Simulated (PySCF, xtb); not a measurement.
diethyl ether (C4H10O), SMILES CCOCC. The values are those of a single conformer.

Harmonic wavenumbers (cm⁻¹) from GFN2-xTB run with xtb at its own minimum, in rising order: 59, 116, 200, 206, 295, 361, 500, 820, 840, 881, 958, 1069, 1083, 1098, 1130, 1152, 1180, 1256, 1276, 1343, 1349, 1398, 1401, 1464, 1475, 1488, 1495, 1496, 1501, 2834, 2848, 2875, 2962, 3039, 3044, 3046, 3047, 3051, 3055.

Problem. What does PBE-D3(BJ)/def2-SVP in PySCF give at its own minimum? (Estimate from the structure and the level; the computed values follow.)

Solution. 57, 121, 214, 250, 307, 368, 493, 774, 796, 826, 910, 1029, 1063, 1084, 1133, 1144, 1166, 1243, 1278, 1321, 1329, 1357, 1377, 1402, 1409, 1411, 1427, 1432, 1459, 2873, 2888, 2914, 2974, 2980, 3009, 3065, 3070, 3074, 3078. Paired by order, the mean absolute difference is 31 cm⁻¹ and the zero-point energies are 83.9 and 83.1 kcal/mol.
